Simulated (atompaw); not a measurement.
**PBE PAW (atompaw) dataset for Bk, scalar-relativistic all-electron reference.**

berkelium, PAW, made with atompaw 4.2.0.5 (PBE, scalar-relativistic). Core [Rn], reference 5f9 6d0 7s1 7p0 (charge +1). Waves: 7s (bound): rc 2.50 bohr; 7s channel at 1.05 Ry: rc 3.00 bohr; 7p (bound, empty): rc 3.00 bohr; 7p channel at 2.2 Ry: rc 3.00 bohr; 6d (bound, empty): rc 3.00 bohr; 6d channel at 1.2 Ry: rc 3.00 bohr; 5f (bound): rc 1.70 bohr; 5f channel at -0.4 Ry: rc 1.70 bohr. Local part: bessel scheme, radius 2.55 bohr. Core correction: smooth core density matched at 2.75 bohr. Augmentation charge: besselshape compensation charge, radius 2.80 bohr; PAW radius 3.00 bohr; waves and projectors: custom polynom vanderbiltortho.

Poles of the logarithmic derivatives, all-electron (AE) and pseudo (PS). s: poles at 1.6 (AE) and -1.8, 1.6 (PS) Ry. p: poles at -2.1, 3.5 (AE) and -0.3, 3.7, 4.6 (PS) Ry. d: poles at 0.4 (AE) and 0.4 (PS) Ry. f: poles at -0.7, 3.4 (AE) and -0.7, 3.5 (PS) Ry. Test radius 3.01 bohr.

* Cutoffs needed: 70 Ry and 110 Ry (the cutoffs (Ry, on a coarse ladder) from which the occupation-weighted sum of valence levels, in a spherical-Bessel basis at the reference potential, stays within 10 and 1 mRy of its value at 400 Ry)
* Ghost test: ghost states, extra bound levels that the all-electron valence spectrum of the same l lacks: s at -25.1 eV, p at -4.2 eV; a true bound ghost makes a file unfit for plane-wave use (spherical-Bessel basis up to 400 Ry, 20 bohr box)
* Lowest eigenvalue of the overlap operator: 0.03 (s channel)
* Overlap eigenvalues printed by atompaw (projector basis): 0.00897, 0.469, 0.855, 1.35, 2.81, 23.6, 193, 228
* Share of each valence orbital outside the PAW sphere: 7s 68 %, 7p 92 %, 6d 43 %, 5f 2 %

Cost: the atompaw run behind this took 7.2 s (wall time) on one thread (processor not recorded).
